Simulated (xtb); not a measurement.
C$_{6}$H$_{7}$, doublet, geometry from GFN2-xTB.

xtb was given this input:
```
$ xtb mol.xyz --gfn 2 --uhf 1 --vomega --json

# file mol.xyz
13

C     -0.01813797    -1.39878154    -0.19521506
C      1.18598868    -0.88585190    -0.22379431
C      1.29500822     0.58193667    -0.19074864
C      0.23653616     1.32016165     0.12562183
C     -1.06969291     0.70173312     0.53224046
C     -1.29073376    -0.67188561    -0.14280019
H      2.09280140    -1.46457223    -0.29379106
H      2.24820824     1.01715164    -0.45123023
H      0.29729860     2.39877404     0.16236090
H     -1.90332260     1.36213403     0.28584194
H     -1.06060451     0.57437613     1.62147787
H     -1.65828887    -0.54390825    -1.16801336
H     -2.04990288    -1.22782979     0.41152943
```

Question: What is the computed vertical electron affinity (with the method's empirical shift) (GFN2-xTB (xtb 6.7.1))?

Answer: 0.02 eV

Question: What vertical ionisation energy (with the method's empirical shift) does GFN2-xTB give?

Answer: 7.09 eV
